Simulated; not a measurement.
All-electron atom: Np84+ in [He] 2s2 2p5. Method: Dirac Kohn-Sham, LB94 model potential, spin-unpolarised, spherical densities, finite nucleus; open shells fill j = l - 1/2 first; Fermi nuclear charge, rms radius 5.7436 fm; computed with a radial shooting solver on a logarithmic mesh with Libxc functionals.

Unscreened Slater integrals over Kohn-Sham orbitals (eV). Large and small components are both included. Empty in this configuration: 3s1/2.

F0(2p3/2,2p3/2): 459.17
F2(2p3/2,2p3/2): 218.31
F0(2p3/2,2p1/2): 503.11
G2(2p3/2,2p1/2): 205.91
F0(2p3/2,2s1/2): 452.07
G1(2p3/2,2s1/2): 256.01
F0(2p3/2,1s1/2): 626.50
G1(2p3/2,1s1/2): 100.55
F0(2p3/2,3s1/2): 240.17
G1(2p3/2,3s1/2): 25.602
F0(2p1/2,2p1/2): 568.29
F0(2p1/2,2s1/2): 495.75
G1(2p1/2,2s1/2): 242.27
F0(2p1/2,1s1/2): 801.21
G1(2p1/2,1s1/2): 126.21
F0(2p1/2,3s1/2): 250.18
G1(2p1/2,3s1/2): 26.290
F0(2s1/2,2s1/2): 453.33
F0(2s1/2,1s1/2): 668.50
G0(2s1/2,1s1/2): 90.048
F0(2s1/2,3s1/2): 240.73
G0(2s1/2,3s1/2): 24.988
F0(1s1/2,1s1/2): 1951.2
F0(1s1/2,3s1/2): 294.68
G0(1s1/2,3s1/2): 22.188
F0(3s1/2,3s1/2): 185.24

Run time: the calculation behind this took 0.09 s (wall time) on one thread (processor not recorded).
